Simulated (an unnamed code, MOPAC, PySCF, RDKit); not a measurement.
Two conformers of C2H5BO (SMILES C=CBO), B3LYP-D3(BJ)/def2-TZVP minima.
Conformer 1 (charge 0, multiplicity 1):
```xyz
9

C      1.6170    -0.0731    -0.0183
C      0.3838    -0.4168    -0.3993
B     -0.8681     0.2470     0.2148
O     -2.0990    -0.1455    -0.2132
H      1.7767     0.6877     0.7389
H      2.5098    -0.5262    -0.4359
H      0.2716    -1.1847    -1.1619
H     -0.7670     1.0962     1.0567
H     -2.8248     0.3154     0.2182
```
Conformer 2 (charge 0, multiplicity 1):
```xyz
9

C     -1.553    -0.048     0.234
C     -0.279    -0.395     0.431
B      0.892     0.504    -0.039
O      2.199     0.181     0.146
H     -1.805     0.881    -0.266
H     -2.388    -0.662     0.555
H     -0.086    -1.341     0.939
H      0.683     1.541    -0.596
H      2.336    -0.661     0.597
```

```csv
level,electronic energy of conformer 2 less that of conformer 1 (kcal/mol),"minus MP2/CBS(cc-pVTZ, cc-pVQZ) + ΔCCSD(T)/cc-pVTZ",cost
UFF,1.12,0.38,-
AM1,-1.76,-2.50,-
PM7,-1.75,-2.49,-
HF/STO-3G,-0.08,-0.83,-
HF/3-21G,1.28,0.54,-
HF/6-31G*,1.04,0.29,-
HF/cc-pVQZ,0.95,0.21,-
SVWN5/def2-TZVPP,0.73,-0.02,×0.7
PBE-D4/def2-TZVPP,0.73,-0.02,×1
BLYP-D3(BJ)/def2-TZVPP,0.67,-0.07,×1
BLYP-D4/def2-TZVPP,0.75,0.01,×1
BP86/6-31G*,0.94,0.20,-
revPBE/def2-TZVPP,0.76,0.02,×1
revPBE-D3(BJ)/def2-TZVPP,0.60,-0.14,×1
r2SCAN-D3(BJ)/def2-TZVPP,0.78,0.04,×2
r2SCAN-D4/def2-TZVPP,0.79,0.04,×2
B3LYP/3-21G,1.22,0.48,-
B3LYP/def2-TZVPP,0.84,0.10,×2
B3LYP-D3(BJ)/def2-TZVPP,0.74,0.00,×2
B3LYP-D4/def2-TZVPP,0.81,0.07,×2
PBE0-D4/def2-TZVPP,0.79,0.05,×1
BHLYP/def2-TZVPP,0.90,0.15,×1
BHLYP-D3(BJ)/def2-TZVPP,0.82,0.08,×1
BHLYP-D4/def2-TZVPP,0.88,0.13,×1
M06-2X/6-31G*,0.90,0.16,-
M06-2X/def2-TZVPP,0.68,-0.07,-
CAM-B3LYP/def2-TZVPP,0.86,0.12,×2
CAM-B3LYP-D4/def2-TZVPP,0.85,0.11,×2
wB97X-V/def2-TZVPP,0.82,0.07,×4
wB97M-V/def2-TZVPP,0.80,0.06,×3
B2PLYP-D3(BJ)/def2-TZVPP,0.81,0.07,×2
MP2/6-31G*,1.17,0.43,-
MP2/cc-pVDZ,1.16,0.42,-
MP2/cc-pVTZ,0.86,0.12,-
SCS-MP2/cc-pVDZ,1.16,0.42,-
SCS-MP2/cc-pVQZ,0.84,0.10,-
CCSD/cc-pVDZ,1.08,0.34,-
CCSD(T)/cc-pVDZ,1.04,0.30,×3
CCSD(T)/cc-pVTZ,0.77,0.03,×80
"MP2/CBS(cc-pVTZ, cc-pVQZ) + ΔCCSD(T)/cc-pVTZ",0.74,0.00,×80
```

 The comparison column counts from a level with limits of its own.

The rows run from -1.76 (AM1) to 1.28 kcal/mol (HF/3-21G). From cc-pVDZ to cc-pVTZ MP2 changes by -0.30. The dispersion term adds -0.17 in revPBE-D3(BJ), -0.10 in B3LYP-D3(BJ), -0.03 in B3LYP-D4. The 8 functionals in def2-TZVPP without D3 or D4 span 0.22, from M06-2X to BHLYP.

No zero-point or thermal terms.

Cores are frozen in the correlated methods. CBS(a, b) extrapolates the correlation energy as X⁻³ and adds the Hartree–Fock energy of set b. Rows in 3-21G, 6-31G*, STO-3G carry no dispersion term and start afresh at each structure (6-31G* with six Cartesian d functions). MP2/6-31G* freezes PySCF's default core. The state reached by AM1, PM7 isn't checked; PM7 holds dispersion and hydrogen-bond terms.

The values were computed with the unnamed code (Gaussian orbitals); MOPAC for AM1, PM7 (differences of heats of formation); PySCF for 3-21G rows, 6-31G* rows, M06-2X, STO-3G rows, the dispersion terms; RDKit for the force fields.

Costs are rough ratios of core time to PBE/def2-TZVPP (about 3 s over the structures, on one shared machine); a dash marks a level with no comparable run of its own.

The unnamed code is a program for electronic structure.
